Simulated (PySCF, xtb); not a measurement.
Al(F)(I)(NMe2) (C₂H₆AlFIN), SMILES C[N]([Al]([F])[I])C. Other conformers were not sampled.

Harmonic wavenumbers (cm⁻¹) from GFN2-xTB (xtb 6.7.1) at its own minimum, in rising order: 56, 90, 142, 161, 208, 236, 240, 287, 312, 416, 652, 811, 992, 1046, 1090, 1121, 1171, 1262, 1410, 1420, 1466, 1474, 1494, 1502, 2908, 2909, 2931, 2937, 2983, 2996.

Task: What does PBE0-D3(BJ)/def2-SVP (PySCF) give at its own minimum? (An estimate is asked for; the answer gives what the named calculation found.)

Result: 65, 93, 160, 163, 223, 223, 239, 310, 322, 404, 674, 884, 1040, 1092, 1111, 1167, 1253, 1323, 1430, 1453, 1457, 1461, 1479, 1502, 2994, 2998, 3055, 3064, 3138, 3143. Paired by order, the mean absolute difference is 44 cm⁻¹ and the zero-point energies are 52.5 and 54.2 kcal/mol.
